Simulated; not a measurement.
Reactions of `CC(C)(C)N[Si](Cl)(Cl)Cl`.

Gas-phase electronic energies from the program, PBE0-D4/def2-TZVP geometries. CCSD(T)/CBS is the MP2 limit (def2-TZVPP, def2-QZVPP) plus CCSD(T) − MP2 in def2-TZVPP, frozen cores. This one scheme is used for every species, atoms too. For atomizations the MP2-based limit and the directly extrapolated one differ by several kJ/mol either way, and by 10 to 25 for some Ge, Se and Sn compounds, so smaller differences from it don't rank the levels. DFT in def2-TZVPP. No spin–orbit coupling; open shells (•) take unrestricted orbitals. Spin–orbit coupling would lower the free atoms: a little for C, Cl, Si. Elements past krypton have def2 core potentials. For Ge, I, In, Mo outer-core shells are correlated without core-valence functions, so the limit isn't a true one: a few kJ/mol of doubt a bond, and 10 to 20 or more in all where bonds break to atoms. Scalar relativity is left out up to krypton. Each species was taken in one conformer, which may not be the lowest.

```
                                                                                                    reaction  PBE0-D4 (kJ/mol)
                                                 `CC(C)(C)N[Si](Cl)(Cl)Cl` → 4 C• + 3 Cl• + 10 H• + N• + Si•              7361
                               `CC(C)(C)N[Si](Cl)(Cl)Cl` + `O[SiH3]` → `[SiH3]O[Si](Cl)(Cl)Cl` + `CC(C)(C)N`               -49
                                               `CC(C)(C)N[Si](Cl)(Cl)Cl` + H₂ → `CC(C)N[Si](Cl)(Cl)Cl` + CH₄               -65
              `CC(C)(C)N[Si](Cl)(Cl)Cl` + `[OH][In]([OH])[F]` → `C[O][In]([OH])[F]` + `CC(C)N[Si](Cl)(Cl)Cl`                68
`CC(C)(C)N[Si](Cl)(Cl)Cl` + `[O]=[Mo]([OH])(=[S])[Cl]` → `C[O][Mo](=[O])(=[S])[Cl]` + `CC(C)N[Si](Cl)(Cl)Cl`                42
                      `CC(C)(C)N[Si](Cl)(Cl)Cl` + `[OH][Ge][Cl]` → `CC(C)(C)[O][Ge][Cl]` + `N[Si](Cl)(Cl)Cl`                11
                                            `CC(C)(C)N[Si](Cl)(Cl)Cl` + HI → `Cl[Si](Cl)(Cl)I` + `CC(C)(C)N`                -4
                                      `CC(C)(C)N[Si](Cl)(Cl)Cl` → `[CH2]` (triplet) + `CC(C)N[Si](Cl)(Cl)Cl`               437
                           `CC(C)(C)N[Si](Cl)(Cl)Cl` + `S[SiH2]Cl` → `Cl[SiH2]S[Si](Cl)(Cl)Cl` + `CC(C)(C)N`                 6
                                                   `CC(C)(C)N[Si](Cl)(Cl)Cl` → `N[Si](Cl)(Cl)Cl` + `C=C(C)C`                86
```

(1) Give the CCSD(T)/CBS values in the same order. (Estimate.)

Largest T1 diagnostic: 0.024, for `[O]=[Mo]([OH])(=[S])[Cl]`.

## Answers

(1) The program gave: 7318, -55, -59, 74, 46, 9, -3, 444, 11, 77 kJ/mol.

Wall times of runs on species here (2 to 19 atoms): PBE0-D4/def2-TZVPP single point (20 runs), 0.05 to 10 s each on 2 to 4 threads, plus one NVIDIA H100 GPU for 5 of the runs; MP2/def2-QZVPP single point (14 runs), 3.2 to 42 s each on 2 to 4 threads, plus one NVIDIA H100 GPU for 5 of the runs; CCSD(T)/def2-TZVPP single point (20 runs), 0.1 s to 10 min each on 2 to 4 threads, plus one NVIDIA H100 GPU for 5 of the runs; PBE0-D4/def2-TZVP vibrational analysis (17 runs), 0.15 s to 5.1 min each on 2 to 4 threads, plus one NVIDIA H100 GPU for 2 of the runs. They ran on various AMD EPYC, Arm Neoverse and Intel Xeon processors (where recorded). Some hosts and some GPUs were shared, and the program was a development build.
